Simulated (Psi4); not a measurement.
Cl2MoO2, singlet, geometry from GFN2-xTB (such geometries of metal compounds can be far from the true shape) (core potentials on Mo).

Input for Psi4:
```
memory 2 GB

molecule mol {
0 1
Mo    0.298668   -0.055206    0.098626
O     1.452282   -0.587896   -0.930250
O     0.741126    0.182461    1.654554
Cl   -0.459639    1.801845   -0.663469
Cl   -1.310439   -1.474660    0.078957
}

set {
  basis def2-sv(p)
  reference rks
}

energy('pbe')
print_variables()
```

### Question
What does this run give for the number of basis functions, total energy, nuclear repulsion energy, dipole moment?

### Answer

The number of basis functions comes out as 88 and the total energy is -1138.307994 Ha. The nuclear repulsion energy comes out as 339.8634 Eh and the dipole moment comes out as 1.17 D.
